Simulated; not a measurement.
Results of a calculation; reference values are marked as such.
Species: Au9+. Configuration: [Kr] 4d10 4f14 5s2 5p5 5d2 6s1 (not the ground configuration). Code: a radial shooting solver on a logarithmic mesh with Libxc functionals. Model: scalar-relativistic Kohn-Sham, r2SCAN, spin-polarised, spherical densities, finite nucleus; open shells are filled with parallel spins first (spin-orbit coupling, left out, can overturn this in heavy ions); meta-GGA in the generalised Kohn-Sham scheme; Fermi nuclear charge, rms radius 5.4371 fm.

Local quantities along the radius. ELF = 1/(1 + alpha^2) is the electron localisation function; alpha = (tau - tau_W)/tau_unif compares the Pauli kinetic energy density with that of the uniform gas (summed over spins); 4 pi r^2 rho is in e/bohr; s = |grad rho|/(2 (3 pi^2)^(1/3) rho^(4/3)) is the reduced gradient. tau is taken from the large components.

r (bohr)     ELF    alpha  4 pi r^2 rho       s
0.0009808  0.999  0.02271         10.09  0.9072
0.001308   0.999  0.02461         15.34  0.7915
0.001745   0.999  0.02760         22.92  0.7071
0.002327   0.999  0.03230         33.44  0.6490
0.003104   0.998  0.03992         47.29  0.6139
0.00414    0.997  0.05284         64.18  0.5996
0.005521   0.994  0.07623         82.49  0.6058
0.007364   0.985   0.1224         98.83  0.6327
0.009822   0.953   0.2223         108.5  0.6778
0.0131     0.830   0.4528         108.2  0.7243
0.01747    0.536   0.9296         100.7  0.7072
0.0233     0.336    1.405         97.55  0.5288
0.03108    0.435    1.140         111.8  0.3145
0.04146    0.679   0.6881         138.1  0.2964
0.05529    0.731   0.6064         147.4  0.4079
0.07316    0.507   0.9861         127.5  0.4816
0.09758    0.352    1.355         115.2  0.2998
0.1301     0.619   0.7844         134.2  0.2230
0.1736     0.694   0.6635         125.6  0.4090
0.2315     0.328    1.431         82.21  0.4630
0.3088     0.456    1.092         80.70  0.1545
0.4118     0.714   0.6324         86.74  0.3059
0.5493     0.545   0.9129         53.41  0.5439
0.7326     0.349    1.365         26.50  0.5630
0.9771     0.544   0.9161         15.64  0.6165
1.303      0.459    1.086         6.908   1.009
1.738      0.323    1.449         2.191   1.509
2.318      0.444    1.118        0.5125   2.946
3.092      0.323    1.449       0.04529   9.313
4.124      0.029    5.830     0.0008342   47.63

On this mesh the ELF has minima near r = 0.023, 0.098, 0.27, 0.73, 1.7 bohr, which separate the shells, and maxima near 0.048 (0.74), 0.15 (0.71), 0.41 (0.71), 1.1 (0.56), 2.3 (0.44).

Self-consistent cycle (total energy in hartree, residual of the potential): 1: -18897.44977, 4e+01; 2: -18960.65871, 2e+01; 3: -18983.96299, 2e+00; 4: -18984.56429, 2e+00; 5: -18984.79158, 5e-02; 6: -18984.80916, 1e-02; 7: -18984.81007, 4e-03; 8: -18984.81008, 9e-04; 9: -18984.81008, 7e-05; 10: -18984.81008, 3e-05; 11: -18984.81008, 5e-06.

The calculation behind this needed 0.24 s of wall time on one thread of Arm Neoverse V2. The host was shared with other jobs, which can slow a run.
